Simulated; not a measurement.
The numbers below are computed, except where a source is named.
Kinetic energies: the exact non-interacting value of the Kohn-Sham orbitals and orbital-free approximations, as 100 (|E| - |E exact|)/|E exact|, negative where the magnitude is too small. Species: Ac3+ [Rn]; At2+ [Hg] 6p3; Cd [Kr] 4d10 5s2. Code: a radial shooting solver on a logarithmic mesh with Libxc functionals. Model: non-relativistic Kohn-Sham, PBE, spin-polarised, spherical densities, point nucleus. Every spin shell is full or empty, so the densities are truly spherical. Functionals are evaluated on that one density, not self-consistently.

[
 {"functional": "exact (hartree)", "Ac3+": "23720.0", "At2+": "21265.0", "Cd": "5464.79"},
 {"functional": "Thomas-Fermi", "Ac3+": "-4.44", "At2+": "-4.51", "Cd": "-5.35"},
 {"functional": "TF + vW", "Ac3+": "+29.71", "At2+": "+30.17", "Cd": "+36.76"},
 {"functional": "TF + vW/9", "Ac3+": "-0.65", "At2+": "-0.66", "Cd": "-0.67"},
 {"functional": "TF + vW/5", "Ac3+": "+2.39", "At2+": "+2.42", "Cd": "+3.07"},
 {"functional": "LC94", "Ac3+": "+0.04", "At2+": "+0.04", "Cd": "+0.08"},
 {"functional": "APBEK", "Ac3+": "+0.06", "At2+": "+0.06", "Cd": "+0.13"},
 {"functional": "revAPBEK", "Ac3+": "+0.19", "At2+": "+0.19", "Cd": "+0.32"},
 {"functional": "Thakkar", "Ac3+": "-0.79", "At2+": "-0.78", "Cd": "-0.55"},
 {"functional": "Pearson", "Ac3+": "-0.79", "At2+": "-0.81", "Cd": "-0.92"},
 {"functional": "PG1", "Ac3+": "+11.92", "At2+": "+12.13", "Cd": "+15.33"},
 {"functional": "DePristo-Kress", "Ac3+": "-0.19", "At2+": "-0.19", "Cd": "-0.08"},
 {"functional": "Ernzerhof", "Ac3+": "-0.45", "At2+": "-0.46", "Cd": "-0.39"}
]

Run times: 3 timed runs behind this took 0.52 to 0.69 s of wall time each, on one thread (processor not recorded).
